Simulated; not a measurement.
Reactions of `COB(Br)C(C)C`.

Calculated with an electronic-structure code (gas phase, PBE0-D4/def2-TZVP geometries, no zero-point term in ΔE). CBS: MP2 limit from def2 TZ/QZ plus the TZ coupled-cluster correction, frozen cores. This one scheme is used for every species. def2 core potentials past Kr. For Br, Ga, In outer-core shells are correlated without core-valence functions, which leaves a few kJ/mol of doubt a bond. Scalar relativity is left out up to krypton. Each species was taken in one conformer, which may not be the lowest. Close contacts that the SMILES don't draw, and that count in the energies: Br···B 2.32 Å in `BCBr`.

Order these by ΔE at CCSD(T)/CBS, lowest first. (An estimate is asked.)
A. `COB(Br)C(C)C` + `CCC(C)F` → `COB(F)Br` + `CCC(C)C(C)C`
B. `COB(Br)C(C)C` + `C[O][In]([OH])[OH]` → `C[O][In]([OH])[O]C(C)C` + `COBBr`
C. `COB(Br)C(C)C` + H–F → `COB(F)Br` + `CCC`
D. `COB(Br)C(C)C` + `[OH][GaH][OH]` → `C[CH](C)[Ga]([OH])[OH]` + `COBBr`
E. `COB(Br)C(C)C` + `BCBr` → `COB(Br)Br` + `BCC(C)C`

A (-38.3 kcal/mol), C (-31.9 kcal/mol), E (-17.8 kcal/mol), D (+2.6 kcal/mol), B (+14.1 kcal/mol).

Largest T1 diagnostic: 0.017, for `C[O][In]([OH])[OH]`.

Wall-clock times of runs on species here: PBE0-D4/def2-TZVP vibrational analysis (9 runs), 1.2 s to 4.3 min each. They ran on 2 to 4 threads of AMD EPYC 9R45 or Arm Neoverse V1 (where recorded). Some shared hosts; development build.
